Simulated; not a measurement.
C2H7BOSe, relaxed with RKS PBE-D4/def2-SVP in the Gaussian-basis code of the program from a rough embedded geometry. The force threshold is 0.03 eV/Å; the program also tests the step.

Total charge 0; spin multiplicity 1. The bonds changed during the relaxation, so this is another structure than the one it started from.

Start:

```xyz
12

B    -0.668    1.174    1.285
C     0.121    0.296    0.272
Se    1.283    1.461   -0.749
O    -0.881   -0.312   -0.624
C    -0.281   -1.526   -1.131
H    -0.541    2.329    1.433
H    -1.434    0.631    2.077
H     0.707   -0.424    0.819
H     2.146    1.815    0.465
H    -0.999   -1.903   -1.852
H     0.682   -1.290   -1.656
H    -0.134   -2.252   -0.339
```

By how much does the energy fall, and how many steps does the optimiser take? (Estimate.)

The calculation gave: 1.55 eV, in 19 steps, 1 of them rejected.

Which bonds change most? (Estimate.)

The program gave: B1–Se3 from 2.833 to 2.169 Å; C2–Se3 from 1.937 to 2.260 Å; C2–O4 from 1.475 to 1.337 Å; B1–H6 from 1.171 to 1.217 Å.

Give the relaxed structure. (An estimate is asked.)

The calculation gave: 
```xyz
12

B    -0.571    1.351    1.183
C    -0.090    0.024    0.527
Se    0.742    1.878   -0.460
O    -0.866   -0.692   -0.293
C    -0.211   -1.646   -1.126
H    -0.065    1.694    2.236
H    -1.678    1.749    0.868
H     0.853   -0.487    0.827
H     2.031    1.813    0.280
H    -0.997   -2.251   -1.615
H     0.396   -1.121   -1.897
H     0.456   -2.311   -0.530
```
